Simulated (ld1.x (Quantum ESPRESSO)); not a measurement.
# Ba TM: all-electron and pseudo phase curves

```
Element                 : barium (Ba)
Generator               : ld1.x (Quantum ESPRESSO) 7.5
Type                    : norm-conserving Troullier–Martins (Kleinman–Bylander form)
Functional              : LDA (PZ)
Relativity              : scalar-relativistic
Frozen core             : [Xe]
Valence charge          : 2
Reference configuration : 5d0 6s1.5 6p0 (charge +0.5)
Partial waves           : 6s (bound): rc 3.95 bohr; 6p (bound, empty): rc 4.15 bohr; 5d (bound, empty): rc 4.20 bohr
Local potential         : the d channel
Core correction         : none
```

The phase is arctan(r·u′/u) with u = r·R(r), unwrapped; energies in Ry, scanned from -2 to 5 Ry. A pole is an energy at which the radial function vanishes at the test radius. The pseudo phase is shifted by a multiple of π to meet the all-electron one at the reference energy, and phase errors are pseudo minus all-electron; the curves can meet again beyond the range given. Levels narrower than the energy grid can be missing from the lists of poles. Where the grid stepped over a known ghost or core level, its pole and its step of π were put in at the level’s energy.

Task: For each channel, where are the poles, and over which energies does the pseudopotential scatter like the atom?

Result:

```
channel  radius (bohr)  reference energy (Ry)  poles, all-electron      poles, pseudo  unbroken range about the reference energy with phases within 0.05 rad  phase error 1 Ry above the reference energy (rad)
      s           4.57                  -0.41           0.22, 3.23  -1.09, 0.21, 2.42                                                            -1.0 to 1.0                                             -0.009
      p           4.57                  -0.23    -1.56, 0.79, 3.96  -0.11, 0.94, 3.55                                                           -1.5 to -0.2                                             -3.103
      d           4.57                  -0.34          -0.16, 1.91        -0.15, 1.96                                                              below 0.5                                             +0.150
```

Note: ghost states, extra bound levels that the all-electron valence spectrum of the same l lacks: s at -14.8 eV, p at -1.46 eV. A true bound ghost makes a file unfit for plane-wave use.

Phases in the p channel:

| E (Ry) | all-electron | pseudo |
| --- | --- | --- |
| -2.00 | 1.385 | -1.748 |
| -1.52 | -1.708 | -1.784 |
| -1.04 | -1.832 | -1.851 |
| -0.56 | -2.021 | -2.040 |
| -0.08 | -3.582 | -6.183 |
| 0.40 | -4.574 | -7.658 |
| 0.88 | -4.734 | -7.839 |
| 1.36 | -4.843 | -7.944 |
| 1.84 | -5.064 | -8.134 |
| 2.32 | -6.981 | -10.254 |
| 2.80 | -7.665 | -10.862 |
| 3.28 | -7.781 | -10.962 |
| 3.76 | -7.836 | -11.018 |
| 4.24 | -7.877 | -11.075 |
| 4.72 | -7.920 | -11.179 |

Time and hardware: the calculation behind this took 2.2 s of wall time on one thread (processor not recorded).
